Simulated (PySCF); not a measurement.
# Frontier levels across methods

CH8SeSi3.
Cartesian coordinates in Å at the PBE0-D3(BJ)/def2-SVP level; atoms count from 1:
```
atom  x, y, z in Å
Si1   -2.2367    0.1870   -0.8484
Si2   -0.2067    0.9477    0.0340
C3     0.6849   -0.3057    1.1486
Si4    2.0782   -0.6544   -0.0838
Se5    1.4024    0.9155   -1.6238
H6    -2.6838    1.1000   -1.9447
H7    -2.0198   -1.1824   -1.4091
H8    -3.3085    0.1212    0.1951
H9    -0.3446    2.3045    0.6494
H10    1.0521    0.1584    2.0771
H11    0.0845   -1.1901    1.4100
H12    2.0497   -2.0417   -0.6358
H13    3.4509   -0.3778    0.4363
```

Basis pcSseg-1 throughout (PySCF), one geometry. Isolated species at its PBE0-D3(BJ)/def2-SVP geometry, gas phase. The calculation is non-relativistic, for selenium too.

Task: How do the orbital energies, the gap and the dipole change with the method?

Result: 
| method | kind | HOMO (eV) | LUMO (eV) | gap (eV) | μ (D) | SCF cycles |
| --- | --- | --- | --- | --- | --- | --- |
| BLYP | GGA | -5.50 | -1.43 | 4.07 | 1.87 | 13 |
| B97-D | GGA | -5.66 | -1.48 | 4.18 | 2.00 | 13 |
| PBE | GGA | -5.71 | -1.64 | 4.07 | 1.95 | 13 |
| OPBE | GGA | -5.76 | -1.51 | 4.25 | 2.03 | 12 |
| KT2 | GGA | -5.77 | -1.76 | 4.01 | 1.93 | 13 |
| KT3 | GGA | -5.77 | -1.61 | 4.16 | 1.89 | 12 |
| LDA | LDA | -5.79 | -1.86 | 3.93 | 2.01 | 13 |
| BP86 | GGA | -5.81 | -1.72 | 4.09 | 1.99 | 13 |
| B3LYP | global hybrid | -6.53 | -0.97 | 5.56 | 2.01 | 12 |
| B97-2 | global hybrid | -6.56 | -0.83 | 5.72 | 2.10 | 11 |
| PBE0 | global hybrid | -6.79 | -0.85 | 5.94 | 2.12 | 11 |
| mPW1PW91 | global hybrid | -6.82 | -0.84 | 5.98 | 2.13 | 11 |
| BHandHLYP | global hybrid | -7.69 | 0.10 | 7.79 | 2.17 | 11 |
| CAM-B3LYP | range-separated hybrid | -7.95 | 0.24 | 8.19 | 2.11 | 11 |
| wB97X-D | range-separated hybrid | -8.54 | 0.86 | 9.39 | 2.16 | 11 |
| HF | Hartree–Fock | -9.18 | 2.37 | 11.55 | 2.42 | 10 |
| LC-wPBE | range-separated hybrid | -9.29 | 1.27 | 10.55 | 2.27 | 12 |

The HOMO spans 3.79 eV, from BLYP down to LC-wPBE, and the gap runs from 3.93 eV (LDA) to 11.55 eV (HF). Over the methods BLYP (0 %), B97-D (0 %), PBE (0 %), OPBE (0 %), KT2 (0 %), KT3 (0 %), LDA (0 %), BP86 (0 %), B3LYP (20 %), B97-2 (21 %), PBE0 (25 %), mPW1PW91 (25 %), BHandHLYP (50 %), HF (100 %), a straight line through the gap against the share of exact exchange rises by 0.74 eV for each 10 % (correlation coefficient 0.999). The dipole ranges from 1.87 D (BLYP) to 2.42 D (HF). This basis has no diffuse functions.

Timing: 17 timed runs behind this (inputs of 13 atoms) took 12 to 32 s of wall time each (median 23 s), on one thread of Arm Neoverse V2. Among them: HF/pcSseg-1 NMR shielding, 12 s; PBE0/pcSseg-1 NMR shielding, 19 s; LDA/pcSseg-1 NMR shielding, 20 s; B97-D/pcSseg-1 NMR shielding, 24 s; PBE/pcSseg-1 NMR shielding, 24 s; LC-wPBE/pcSseg-1 NMR shielding, 32 s. The times give a sense of scale, and aren't a controlled comparison. The hosts were shared with other jobs.
